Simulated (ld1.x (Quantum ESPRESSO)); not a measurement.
## Scattering properties, PAW potential for Si

ld1.x (Quantum ESPRESSO) 7.5 input, shortened:

```
&input
   title='Si', zed=14., rel=1, dft='PBE', iswitch=3,
   config='[Ne] 3s2 3p2 3d-2'
 /
 &inputp
   pseudotype=3, lpaw=.true., tm=.true., lloc=-1, rcloc=2.10,
   nlcc=.true., new_core_ps=.true., rcore=1.20,
   which_augfun='PSQ', rmatch_augfun_nc=.true.
 /
6
3S  1  0   2.00   0.00  1.10  1.45  0.0
3S  1  0   0.00  -0.25  1.10  1.45  0.0
3P  2  1   2.00   0.00  1.95  2.50  0.0
3P  2  1   0.00   0.50  1.95  2.50  0.0
3D  3  2  -2.00   0.05  2.50  2.65  0.0
3D  3  2  -2.00   1.55  2.50  2.65  0.0
 &test
   configts(1)='3s2 3p2'
 /
```

The phase is arctan(r·u′/u) with u = r·R(r), unwrapped; energies in Ry, scanned from -3 to 5 Ry. A pole is an energy at which the radial function vanishes at the test radius. The pseudo phase is shifted by a multiple of π to meet the all-electron one at the reference energy, and phase errors are pseudo minus all-electron; the curves can meet again beyond the range given. Levels narrower than the energy grid can be missing from the lists of poles.

```json
{"channel": "s", "radius (bohr)": "2.91", "reference energy (Ry)": "-0.79", "poles, all-electron": "-0.23", "poles, pseudo": "-0.23", "unbroken range about the reference energy with phases within 0.05 rad": "the whole range", "phase error 1 Ry above the reference energy (rad)": "-0.000"}
{"channel": "p", "radius (bohr)": "2.91", "reference energy (Ry)": "-0.30", "poles, all-electron": "0.56", "poles, pseudo": "0.56", "unbroken range about the reference energy with phases within 0.05 rad": "below 2.6", "phase error 1 Ry above the reference energy (rad)": "-0.000"}
{"channel": "d", "radius (bohr)": "2.91", "reference energy (Ry)": "0.05", "poles, all-electron": "1.57", "poles, pseudo": "1.57", "unbroken range about the reference energy with phases within 0.05 rad": "below 2.9", "phase error 1 Ry above the reference energy (rad)": "+0.001"}
```

Note: ghost state, extra bound levels that the all-electron valence spectrum of the same l lacks: s at -111.8 eV. A true bound ghost makes a file unfit for plane-wave use.

Phases in the d channel:

```csv
E (Ry),all-electron,pseudo
-3.00,1.375,1.376
-2.76,1.367,1.368
-2.52,1.358,1.359
-2.28,1.348,1.349
-2.04,1.335,1.336
-1.80,1.321,1.322
-1.56,1.304,1.305
-1.32,1.283,1.283
-1.08,1.256,1.256
-0.84,1.220,1.220
-0.60,1.170,1.171
-0.36,1.095,1.096
-0.12,0.969,0.970
0.12,0.720,0.720
0.36,0.147,0.147
0.60,-0.694,-0.693
0.84,-1.161,-1.160
1.08,-1.372,-1.371
1.32,-1.489,-1.489
1.56,-1.567,-1.567
1.80,-1.629,-1.629
2.04,-1.686,-1.685
2.28,-1.745,-1.742
2.52,-1.817,-1.808
2.76,-1.919,-1.896
3.00,-2.093,-2.028
3.24,-2.465,-2.260
3.48,-3.258,-2.725
3.72,-3.966,-3.444
3.96,-4.276,-3.965
4.20,-4.424,-4.223
4.44,-4.510,-4.362
4.68,-4.566,-4.446
4.92,-4.607,-4.503
```

Run time: the run behind this needed 0.76 s of wall time on one thread (processor not recorded).
